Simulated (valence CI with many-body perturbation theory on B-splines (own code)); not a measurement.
**Energy levels of Es⁸⁴⁺**

Calculated by valence CI with perturbative core correlation (CI+MBPT): five valence electrons over a frozen Dirac-Fock core [Ne], a basis of 11 s, 11 p, 10 d, 8 f, 5 g, 2 h functions for each j, with the one-electron correlation potential Σ1, the two-electron term Σ2, the three-electron term Σ3, Breit, model QED; selected CI, second order for the rest, scaled by the run's own slope (own B-spline code, finite nucleus).

No measured spectrum was set against this ion. As an estimate, large intervals hold to a few tenths of a per cent, small ones and those within an open d or f shell to about a per cent. Among the levels kept, up to 3500 cm⁻¹ of a level comes from second order outside the variational space, and about a tenth of that is noise between levels of different J, which matters for small intervals.

Levels 136 to 175 of 175, with energies above the lowest level, (3s^2 3p1/2^2 3p3/2) J=3/2. "Leading %" is the weight of the configuration and term that name the level; weights of strongly mixed levels are sums over their largest components and can fall short. In the jj column 3d3/2^4 stands for four electrons in 3d with j = 3/2. Lifetimes count E1, E2, E3, M1 and M2 decay at the calculated energies, and are blank where another channel may lead or the interval is too uncertain; long ones can be off by a factor of two.

| No. | Configuration | Term | J | E (eV) | Leading % | Leading jj | Lifetime |
| --- | --- | --- | --- | --- | --- | --- | --- |
| 136 | 3p4 3d | 2D | 3/2 | 3980.1 | 24 | 3s 3p1/2 3p3/2 3d3/2^2 (58 %) | 40.2 fs |
| 137 | 3s 3p3 3d | 2D° | 5/2 | 3989.5 | 38 | 3s 3p1/2 3p3/2^2 3d5/2 (92 %) | 91.5 fs |
| 138 | 3s 3p3 3d | 4D° | 7/2 | 3993.8 | 38 | 3s 3p1/2 3p3/2^2 3d5/2 (94 %) | 20.9 fs |
| 139 | 3s 3p3 3d | 2F° | 7/2 | 3996.5 | 41 | 3s 3p1/2 3p3/2^2 3d5/2 (85 %) | 50.3 fs |
| 140 | 3s 3p3 3d | 2P° | 3/2 | 3996.6 | 22 | 3s 3p1/2 3p3/2^2 3d5/2 (77 %) | 80.4 fs |
| 141 | 3s 3p2 3d2 | 4P | 3/2 | 3998.2 | 14 | 3s 3p1/2 3p3/2 3d3/2^2 (84 %) | 22.9 fs |
| 142 | 3s 3p2 3d2 | 4G | 5/2 | 3999.6 | 27 | 3s 3p1/2 3p3/2 3d3/2^2 (95 %) | 17.8 fs |
| 143 | 3s 3p3 3d | 2D° | 5/2 | 4001.0 | 30 | 3s 3p1/2 3p3/2^2 3d5/2 (84 %) | 50.4 fs |
| 144 | 3s 3p3 3d | 2S° | 1/2 | 4005.7 | 20 | 3s 3p1/2 3p3/2^2 3d5/2 (66 %) | 59.4 fs |
| 145 | 3s 3p2 3d2 | 2G | 7/2 | 4007.0 | 27 | 3s 3p1/2 3p3/2 3d3/2^2 (96 %) | 19.0 fs |
| 146 | 3p4 3d | 2D | 3/2 | 4011.1 | 21 | 3s 3p1/2 3p3/2 3d3/2^2 (53 %) | 18.9 fs |
| 147 | 3s 3p2 3d2 | 4D | 5/2 | 4011.5 | 17 | 3s 3p1/2 3p3/2 3d3/2^2 (98 %) | 18.9 fs |
| 148 | 3s 3p2 3d2 | 4D | 3/2 | 4014.2 | 24 | 3s 3p1/2 3p3/2 3d3/2^2 (92 %) | 15.3 fs |
| 149 | 3s 3p3 3d | 2D° | 3/2 | 4016.5 | 22 | 3s 3p1/2 3p3/2^2 3d5/2 (84 %) | 31.0 fs |
| 150 | 3s 3p3 3d | 2D° | 3/2 | 4023.4 | 20 | 3s 3p1/2 3p3/2^2 3d5/2 (75 %) | 30.2 fs |
| 151 | 3s 3p3 3d | 4D° | 5/2 | 4023.9 | 13 | 3s 3p1/2 3p3/2^2 3d5/2 (73 %) | 24.0 fs |
| 152 | 3s 3p2 3d2 | 2D | 5/2 | 4024.1 | 25 | 3s 3p1/2 3p3/2 3d3/2^2 (96 %) | 26.1 fs |
| 153 | 3s 3p2 3d2 | 4P | 1/2 | 4024.6 | 22 | 3s 3p1/2 3p3/2 3d3/2^2 (81 %) | 11.5 fs |
| 154 | 3s 3p2 3d2 | 4D | 7/2 | 4027.3 | 10 | 3s 3p1/2 3p3/2 3d3/2^2 (72 %) | 11.6 fs |
| 155 | 3s2 3p 3d2 | 4G° | 9/2 | 4027.5 | 45 | 3s^2 3p3/2 3d3/2 3d5/2 (68 %) | 16.0 fs |
| 156 | 3s2 3p 3d2 | 2H° | 11/2 | 4029.8 | 72 | 3s^2 3p3/2 3d3/2 3d5/2 (96 %) | 33.6 fs |
| 157 | 3s2 3p 3d2 | 4F° | 7/2 | 4039.4 | 27 | 3s^2 3p3/2 3d3/2 3d5/2 (62 %) | 12.9 fs |
| 158 | 3s2 3p 3d2 | 2G° | 7/2 | 4044.0 | 40 | 3s^2 3p3/2 3d3/2 3d5/2 (92 %) | 26.0 fs |
| 159 | 3s2 3p 3d2 | 4D° | 5/2 | 4046.9 | 41 | 3s^2 3p3/2 3d3/2 3d5/2 (76 %) | 17.9 fs |
| 160 | 3s2 3d3 | 2D | 3/2 | 4047.4 | 12 | 3s 3p1/2 3p3/2 3d3/2^2 (57 %) | 13.3 fs |
| 161 | 3s2 3p 3d2 | 4P° | 5/2 | 4047.8 | 24 | 3s^2 3p3/2 3d3/2 3d5/2 (76 %) | 18.1 fs |
| 162 | 3s2 3p 3d2 | 4D° | 3/2 | 4052.4 | 24 | 3s^2 3p3/2 3d3/2 3d5/2 (68 %) | 15.1 fs |
| 163 | 3s 3p2 3d2 | 2P | 1/2 | 4056.6 | 37 | 3s 3p1/2 3p3/2 3d3/2^2 (98 %) | 11.6 fs |
| 164 | 3s2 3p 3d2 | 2S° | 1/2 | 4061.3 | 22 | 3s^2 3p3/2 3d3/2 3d5/2 (59 %) | 12.5 fs |
| 165 | 3s2 3p 3d2 | 2G° | 7/2 | 4071.6 | 32 | 3s^2 3p3/2 3d3/2 3d5/2 (78 %) | 15.9 fs |
| 166 | 3s2 3p 3d2 | 2G° | 9/2 | 4075.4 | 60 | 3s^2 3p3/2 3d3/2 3d5/2 (85 %) | 19.2 fs |
| 167 | 3s 3p2 3d2 | 2F | 5/2 | 4076.2 | 29 | 3s 3p1/2 3p3/2 3d3/2^2 (89 %) | 8.54 fs |
| 168 | 3s 3p2 3d2 | 2D | 3/2 | 4080.6 | 15 | 3s 3p1/2 3p3/2 3d3/2^2 (84 %) | 10.2 fs |
| 169 | 3s2 3p 3d2 | 4D° | 5/2 | 4080.7 | 30 | 3s^2 3p3/2 3d3/2 3d5/2 (70 %) | 14.4 fs |
| 170 | 3s2 3p 3d2 | 2D° | 3/2 | 4084.1 | 48 | 3s^2 3p3/2 3d3/2 3d5/2 (87 %) | 20.7 fs |
| 171 | 3s 3p2 3d2 | 2P | 1/2 | 4085.1 | 31 | 3s 3p1/2 3p3/2 3d3/2^2 (91 %) | 9.30 fs |
| 172 | 3s2 3p 3d2 | 4S° | 3/2 | 4091.7 | 23 | 3s^2 3p3/2 3d3/2 3d5/2 (63 %) | 12.0 fs |
| 173 | 3s2 3p 3d2 | 2P° | 1/2 | 4094.4 | 70 | 3s^2 3p3/2 3d3/2 3d5/2 (93 %) | 24.4 fs |
| 174 | 3s2 3p 3d2 | 2F° | 5/2 | 4096.9 | 64 | 3s^2 3p3/2 3d3/2 3d5/2 (81 %) | 17.2 fs |
| 175 | 3s2 3d3 | 2D | 3/2 | 4146.1 | 27 | 3s^2 3d3/2^3 (61 %) | 6.54 fs |

Where two levels of one J and parity lie close, their mixing, g and order are uncertain.

The calculation behind this needed 2.5 min on one thread of Arm Neoverse V1. The host was shared with other jobs, which can slow a run.
